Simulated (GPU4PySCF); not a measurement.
C10H10Cl2Mo, neutral, multiplicity 1. Atoms are numbered in the order given.

```xyz
23

Mo     0.0898    -0.0328    -0.0024
C      1.5191    -1.4353     1.0592
C      0.4441    -2.2455     0.5754
C     -0.7064    -1.8763     1.3149
C     -0.3670    -0.8387     2.1985
C      1.0120    -0.5336     2.0434
H      2.5523    -1.5412     0.7882
H      0.5016    -3.0283    -0.1605
H     -1.6993    -2.2544     1.1541
H     -1.0587    -0.3022     2.8215
H      1.5698     0.1899     2.6113
C      0.6129     1.9158    -1.3073
C      0.1562     0.9218    -2.1882
C      1.0170    -0.2055    -2.0979
C      2.0341     0.1353    -1.1557
C      1.7632     1.4389    -0.6327
H      0.1097     2.8431    -1.1034
H     -0.7480     0.9720    -2.7663
H      0.9460    -1.1067    -2.6809
H      2.9023    -0.4571    -0.9381
H      2.3490     1.9838     0.0867
Cl    -2.1095    -0.5892    -0.9743
Cl    -1.1910     1.7902     1.0583
```
Charge 0, spin multiplicity 1.

Geometry optimised at B3LYP-D3(BJ)/def2-TZVP. The spin state was assumed, not searched. The isomer is the one that the SMILES or the coordinates give; other isomers of the formula were not compared. The def2 effective core potentials stand for the cores of Mo; spin–orbit coupling is left out.

All values below come from GPU4PySCF with M06-2X/def2-TZVPD.

Mulliken values depend strongly on the basis, most of all with diffuse functions as here. Atomic charges (e):

```
atom  Mulliken
----  --------
Mo1       0.78
C2       -0.99
C3       -0.09
C4       -0.37
C5       -0.45
C6       -0.05
H7        0.55
H8        0.34
H9        0.42
H10       0.43
H11       0.33
C12      -0.37
C13      -0.46
C14      -0.05
C15      -0.99
C16      -0.09
H17       0.42
H18       0.43
H19       0.33
H20       0.55
H21       0.33
Cl22     -0.51
Cl23     -0.51
```
